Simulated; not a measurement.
# Nudged elastic band run: ClF₄GeH

Input:

```yaml
crystal:
  periodic: [false, false, false]
  atoms:
    - { symbol: Ge, position_ang: [0.215838, -0.000748, -0.101144] }
    - { symbol: F, position_ang: [0.208614, -0.001346, 1.602505] }
    - { symbol: F, position_ang: [1.841025, -0.000932, -0.587065] }
    - { symbol: F, position_ang: [-0.512688, 1.402549, -0.702888] }
    - { symbol: F, position_ang: [-0.51326, -1.402233, -0.706273] }
    - { symbol: Cl, position_ang: [-2.84721, -0.005044, 1.300759] }
    - { symbol: H, position_ang: [-1.98172, 0.007754, 2.255508] }
basis:
  gaussian: { orbitals: def2-SVP }
hamiltonian:
  xc: cam_b3lyp
neb:
  order_check: false
  images: 5
  f_tol: 0.5
  max_iterations: 60
  final_atoms:
    - { symbol: Ge, position_ang: [-0.4286789, 0.24415176, -0.27281672] }
    - { symbol: F, position_ang: [-0.20317906, -0.91974862, 2.04565356] }
    - { symbol: F, position_ang: [1.06209646, 0.75851218, 0.35803182] }
    - { symbol: F, position_ang: [-0.5162162, 0.97334284, -1.81262754] }
    - { symbol: F, position_ang: [-0.46825225, -1.42384472, -0.58929355] }
    - { symbol: Cl, position_ang: [-2.1049041, 0.95322195, 0.81247977] }
    - { symbol: H, position_ang: [-0.93026695, -0.5856354, 2.51997465] }
  initial_path:
    images:
      - { positions_ang: [[0.215838, -0.000748, -0.101144], [0.208614, -0.001346, 1.602505], [1.841025, -0.000932, -0.587065], [-0.512688, 1.402549, -0.702888], [-0.51326, -1.402233, -0.706273], [-2.84721, -0.005044, 1.300759], [-1.98172, 0.007754, 2.255508]] }
      - { positions_ang: [[0.14727912, -0.00053061, -0.06336178], [0.12652077, -0.00069257, 1.74888301], [1.76305039, -0.00065962, -0.56128271], [-0.59775231, 1.39187273, -0.65731472], [-0.59803931, -1.39191521, -0.65924937], [-2.69790523, -0.00339083, 1.11725281], [-1.73255443, 0.00531611, 2.13647476]] }
      - { positions_ang: [[0.07872025, -0.00031321, -0.02557957], [0.04442754, -3.913e-05, 1.89526103], [1.68507578, -0.00038725, -0.53550043], [-0.68281663, 1.38119645, -0.61174144], [-0.68281862, -1.38159742, -0.61222574], [-2.54860046, -0.00173765, 0.93374662], [-1.48338886, 0.00287822, 2.01744152]] }
      - { positions_ang: [[0.01016137, -9.582e-05, 0.01220265], [-0.03766569, 0.0006143, 2.04163904], [1.60710116, -0.00011487, -0.50971814], [-0.76788094, 1.37052018, -0.56616816], [-0.76759793, -1.37127963, -0.56520211], [-2.39929569, -8.448e-05, 0.75024043], [-1.23422328, 0.00044032, 1.89840828]] }
      - { positions_ang: [[-0.13611872, 0.08132004, -0.08280381], [-0.09283681, -0.30617334, 2.04297721], [1.42543293, 0.25276081, -0.22046815], [-0.6839927, 1.23812773, -0.98165462], [-0.66781604, -1.38880133, -0.57323259], [-2.30116516, 0.31768433, 0.77098688], [-1.13290451, -0.19491825, 2.10559707]] }
      - { positions_ang: [[-0.28239881, 0.1627359, -0.17781026], [-0.14800794, -0.61296098, 2.04431539], [1.2437647, 0.5056365, 0.06878183], [-0.60010445, 1.10573529, -1.39714108], [-0.56803414, -1.40632302, -0.58126307], [-2.20303463, 0.63545314, 0.79173333], [-1.03158573, -0.39027682, 2.31278586]] }
      - { positions_ang: [[-0.4286789, 0.24415176, -0.27281672], [-0.20317906, -0.91974862, 2.04565356], [1.06209646, 0.75851218, 0.35803182], [-0.5162162, 0.97334284, -1.81262754], [-0.46825225, -1.42384472, -0.58929355], [-2.1049041, 0.95322195, 0.81247977], [-0.93026695, -0.5856354, 2.51997465]] }
```

Run as:

```bash
$ dft run input.yaml --threads 4 --pin off --max-ram 5120MiB --backend cpu --events-out ev --progress --plain --runs-dir out
```

Output, in part (warnings, iteration lines, the closing report on the highest movable image, with atoms numbered from 0):

```
NEB end point (image 0): max|allowed force component| = 7.124e-3 eV/Å (the criterion of neb.relax_end_points is 1.000e-1)
NEB end point (image 6): max|allowed force component| = 2.982e-2 eV/Å (the criterion of neb.relax_end_points is 1.000e-1)
NEB iter   1: max|band force component| = 6.004e0 eV/Å  barrier→ = 2.3759 eV  barrier← = 2.4150 eV  Δτ_max = 0.2000 Å  (192 SCF iters)
NEB iter   2: max|band force component| = 2.876e0 eV/Å  barrier→ = 1.2931 eV  barrier← = 1.3322 eV  Δτ_max = 0.2000 Å  (167 SCF iters)
NEB iter   3: max|band force component| = 1.406e0 eV/Å  barrier→ = 0.9905 eV  barrier← = 1.0296 eV  Δτ_max = 0.1928 Å  (160 SCF iters)
NEB iter   4: max|band force component| = 1.338e0 eV/Å  barrier→ = 1.0294 eV  barrier← = 1.0685 eV  Δτ_max = 0.0958 Å  (156 SCF iters)
NEB iter   5: max|band force component| = 7.097e-1 eV/Å  barrier→ = 0.8714 eV  barrier← = 0.9105 eV  CI = image 3  Δτ_max = 0.1660 Å  (157 SCF iters)
NEB iter   6: max|band force component| = 3.609e-1 eV/Å  barrier→ = 0.9059 eV  barrier← = 0.9450 eV  CI = image 3  Δτ_max = 0.0000 Å  (300 SCF iters)
Total energy: -79909.15323863 eV, -2936.6072171501 hartree
Atom 0 at    -0.250627     0.029364    -0.034998 Å, force    -0.025701     0.019029     0.129707 eV/Å
Atom 1 at    -0.014406    -0.187339     1.851743 Å, force    -0.104385     0.006944     0.032352 eV/Å
Atom 2 at     1.447766     0.136709    -0.160381 Å, force     0.069799     0.001426     0.028909 eV/Å
Atom 3 at    -0.648752     1.407892    -0.955192 Å, force    -0.044651     0.020739    -0.031640 eV/Å
Atom 4 at    -0.584669    -1.499239    -0.694389 Å, force    -0.061534    -0.039349    -0.040035 eV/Å
Atom 5 at    -2.385395     0.197182     1.064729 Å, force    -0.016640    -0.017920    -0.030876 eV/Å
Atom 6 at    -1.153317    -0.084568     1.989890 Å, force     0.183111     0.009131    -0.088416 eV/Å
Dipole moment:    -0.240955     0.011220     0.413246 e Å
```

The run converged. The threshold of 0.5 eV/Å is loose, so the images may lie well off the minimum-energy path. The order of the point at the top wasn't checked. The orbitals stay closed-shell, which can raise the energy where a bond breaks towards radicals; this wasn't checked here.

Final band (atoms are numbered from 1 in the order of the input):

```json
{"image": "0", "path coordinate (Å)": "0.00", "energy (kJ/mol)": "0.0", "Ge1–F2 (Å)": "1.70", "Cl6–H7 (Å)": "1.29", "Ge1–Cl6 (Å)": "3.37"}
{"image": "1", "path coordinate (Å)": "0.48", "energy (kJ/mol)": "8.1", "Ge1–F2 (Å)": "1.72", "Cl6–H7 (Å)": "1.30", "Ge1–Cl6 (Å)": "3.09"}
{"image": "2", "path coordinate (Å)": "0.96", "energy (kJ/mol)": "43.9", "Ge1–F2 (Å)": "1.77", "Cl6–H7 (Å)": "1.34", "Ge1–Cl6 (Å)": "2.71"}
{"image": "3", "path coordinate (Å)": "1.44", "energy (kJ/mol)": "87.4", "Ge1–F2 (Å)": "1.91", "Cl6–H7 (Å)": "1.57", "Ge1–Cl6 (Å)": "2.41"}
{"image": "4", "path coordinate (Å)": "2.10", "energy (kJ/mol)": "47.4", "Ge1–F2 (Å)": "2.17", "Cl6–H7 (Å)": "1.93", "Ge1–Cl6 (Å)": "2.23"}
{"image": "5", "path coordinate (Å)": "2.76", "energy (kJ/mol)": "10.8", "Ge1–F2 (Å)": "2.44", "Cl6–H7 (Å)": "2.19", "Ge1–Cl6 (Å)": "2.15"}
{"image": "6", "path coordinate (Å)": "3.43", "energy (kJ/mol)": "-3.8", "Ge1–F2 (Å)": "2.60", "Cl6–H7 (Å)": "2.58", "Ge1–Cl6 (Å)": "2.12"}
```

The run took 76 s on 4 threads of Arm Neoverse V1, on a shared host, peak memory 0.35 GiB.
